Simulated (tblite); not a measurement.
H$_{4}$Al$_{2}$F$_{4}$N$_{2}$, singlet, geometry from GFN2-xTB (such geometries of metal compounds can be far from the true shape); GFN1-xTB (tblite 0.6.0).

Input for tblite:
```
$ tblite run mol.xyz --method gfn1 --charge 0 --spin 0 --spin-polarized --json tblite.json --no-restart

# file mol.xyz
12

Al     1.33960302    -0.03754370    -0.02290209
Al    -1.33960302     0.03754370     0.02290209
N      0.03897850     1.40301869    -0.02003304
H      0.04165688     2.00172129    -0.84482882
H      0.07019173     2.02423356     0.78734413
F      2.12685349    -0.03881342     1.41993496
F      2.07594863    -0.07897428    -1.49178681
N     -0.03897850    -1.40301869     0.02003304
H     -0.07019173    -2.02423356    -0.78734413
H     -0.04165688    -2.00172129     0.84482882
F     -2.07594863     0.07897428     1.49178681
F     -2.12685349     0.03881342    -1.41993496
```

**Question.** What does tblite print? Leave out banner, timings and long lists.

**Answer.** 
```
xTB calculator
 | screened Coulomb repulsion
 | Coulomb electrostatics
 |  * isotropic Klopman-Ohno-Mataga-Nishimoto electrostatics
 |  * onsite third-order electrostatics
 | DFT-D3(BJ) dispersion correction
 | Interactions (1)
 | [1] spin polarization

halogen bonding energy    0.0000000000000E+00 Eh
repulsion energy          1.1758478413800E-01 Eh
dispersion energy        -4.4734484902215E-03 Eh
interaction energy        0.0000000000000E+00 Eh
number of electrons       4.8000000000000E+01 e
integral cutoff           4.0000000000000E+01 bohr

------------------------------------------------------------
  cycle        total energy    energy error   density error
------------------------------------------------------------
      1     -31.68511950649  -3.1798231E+01   4.9051433E-01
      2     -32.07688242600  -3.9176292E-01   2.1332022E-01
      3     -32.08306348681  -6.1810608E-03   7.2357816E-02
      4     -32.07929185338   3.7716334E-03   3.9281406E-02
      5     -32.09111446122  -1.1822608E-02   6.2172108E-03
      6     -32.09064152118   4.7294004E-04   8.7271089E-03
      7     -32.09122313885  -5.8161767E-04   3.2127441E-04
      8     -32.09122333069  -1.9184191E-07   2.7297221E-04
      9     -32.09122389525  -5.6455130E-07   5.8123791E-06
------------------------------------------------------------

electronic energy        -3.2204335230894E+01 Eh
total energy             -3.2091223895246E+01 Eh

Post processing:
 | Mayer-Wiberg bond orders

[Info] JSON dump of results written to 'tblite.json'
```
